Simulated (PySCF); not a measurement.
Compound: allyl acetate, C₅H₈O₂.
Bonds: C1–C2 (double), C2–C3, C3–O4, O4–C5, C5–C6, C5–O7 (double). Hydrogens: H8, H9 on C1; H10 on C2; H11, H12 on C3; H13, H14, H15 on C6.

The calculation used core-valence-separated Tamm–Dancoff BHandHLYP/aug-pcX-1 (pcseg-1 on H) in PySCF, non-relativistic, gas phase, PBE0-D3(BJ)/def2-SVP geometry.

Computed oxygen K-edge spectrum, Gaussian lines of 0.3 eV full width, highest printed point 100; it ends one width below the last computed root. No empirical shift is added; at this level the pattern usually sits a few eV under experiment.

| photon energy (eV) | absorption |
| --- | --- |
| 529.2 | 1 |
| 529.3 | 9 |
| 529.4 | 36 |
| 529.5 | 82 |
| 529.6 | 100 |
| 529.7 | 66 |
| 529.8 | 23 |
| 529.9 | 4 |
| 530.0 | 0 |
| 530.1 | 0 |
| 530.2 | 0 |
| 530.3 | 0 |
| 530.4 | 0 |
| 530.5 | 0 |
| 530.6 | 0 |
| 530.7 | 0 |
| 530.8 | 0 |
| 530.9 | 0 |
| 531.0 | 0 |
| 531.1 | 0 |
| 531.2 | 0 |
| 531.3 | 0 |
| 531.4 | 0 |
| 531.5 | 0 |
| 531.6 | 0 |
| 531.7 | 0 |
| 531.8 | 0 |
| 531.9 | 0 |
| 532.0 | 0 |
| 532.1 | 0 |
| 532.2 | 0 |
| 532.3 | 0 |
| 532.4 | 0 |
| 532.5 | 0 |
| 532.6 | 0 |
| 532.7 | 1 |
| 532.8 | 8 |
| 532.9 | 26 |
| 533.0 | 47 |
| 533.1 | 46 |
| 533.2 | 25 |
| 533.3 | 7 |
| 533.4 | 1 |
| 533.5 | 1 |
| 533.6 | 2 |
| 533.7 | 5 |
| 533.8 | 16 |
| 533.9 | 37 |
| 534.0 | 50 |
| 534.1 | 39 |
| 534.2 | 17 |
| 534.3 | 6 |
| 534.4 | 4 |
| 534.5 | 4 |
| 534.6 | 3 |
| 534.7 | 4 |
| 534.8 | 10 |

Q: Where are the maxima, and which lines make them up?

A: 3 maxima:
- 529.6 eV: O7 (ester carbonyl oxygen), 529.58 eV, f = 0.045, 1s→π*, 100 % of the height at the exact maximum
- 533.0 eV: O4 (ester single-bonded oxygen), 533.05 eV, f = 0.022, 100 % of the height at the exact maximum
- 534.0 eV: O4 (ester single-bonded oxygen), 534.00 eV, f = 0.021, 94 % of the height at the exact maximum

Roots within 0.03 eV on the same or equivalent atoms count as one line; shares under 12 % aren't listed.

Vibrational structure and lifetime widths aren't in the curve. The ionisation threshold wasn't computed; near and above it a finite basis only mimics Rydberg series and continuum.

On Intel Xeon Platinum 8488C, one thread, no GPU, shared host with 192 logical CPUs at a one-minute load of 104, this took 43 s of wall time and 1.1 GiB of memory at its peak.

Conformer computed: `[CH2:1]=[CH:2][CH2:3][O:4][C:5]([CH3:6])=[O:7]`: C1–C2–C3–O4 115°, C2–C3–O4–C5 -88°, C3–O4–C5–C6 177°.

One conformer stands for the species.
